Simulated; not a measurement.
Start from `FC1=C([SiH3])N1` and change one atom or group to get `FC1=CN1`.

PBE0-D4/def2-TZVP geometries, multiplicity 1.

| property | `FC1=C([SiH3])N1` |
| --- | --- |
| LUMO energy (ωB97M-V/def2-TZVPP) / eV | 1.61 |
| HOMO–LUMO gap (PBE0/def2-TZVPP) / eV | 6.16 |
| size of the dipole moment (ωB97M-V/def2-TZVPP) / D | 1.40 |
| LUMO energy (B3LYP/def2-TZVPP) / eV | -0.68 |
| size of the dipole moment (B3LYP/def2-TZVPP) / D | 1.39 |
| size of the dipole moment (PBE/def2-TZVPP) / D | 1.27 |

**Question.** Give the same properties after the change, and the shifts. (Best estimate.)

**Answer.** The calculation gave: 
```csv
property,`FC1=CN1`,shift
LUMO energy (ωB97M-V/def2-TZVPP) / eV,2.27,0.66
HOMO–LUMO gap (PBE0/def2-TZVPP) / eV,6.59,0.43
size of the dipole moment (ωB97M-V/def2-TZVPP) / D,1.68,0.28
LUMO energy (B3LYP/def2-TZVPP) / eV,-0.16,0.52
size of the dipole moment (B3LYP/def2-TZVPP) / D,1.66,0.27
size of the dipole moment (PBE/def2-TZVPP) / D,1.54,0.27
```

With PBE0 the HOMO rises by 0.15 eV and the LUMO rises by 0.59 eV, so the gap widens by about 0.44 eV. PBE moves the HOMO by 0.23 eV and ωB97M-V by 0.10 eV. The zero-point energy changes by -41.9 kJ/mol with -9 modes. Dipoles are sizes alone; their direction can turn.

B3LYP here is the variant with VWN-RPA as its local correlation; programs differ in this.

Positive LUMOs are unbound, so they and the gaps depend on the basis.

Wall times of runs on species here (6 to 9 atoms): PBE0-D4/def2-TZVPP single point (2 runs), 1.1 to 3.7 s each; B97M-V/def2-TZVPP single point (2 runs), 4.2 to 12 s each; PBE0-D4/def2-TZVP relaxation (2 runs), 17 to 69 s each; PBE0-D4/def2-TZVP vibrational analysis (2 runs), 35 s to 3 min each. They ran on 2 threads of Arm Neoverse V1 or Arm Neoverse V2. The hosts were shared with other jobs. The program was a development build.
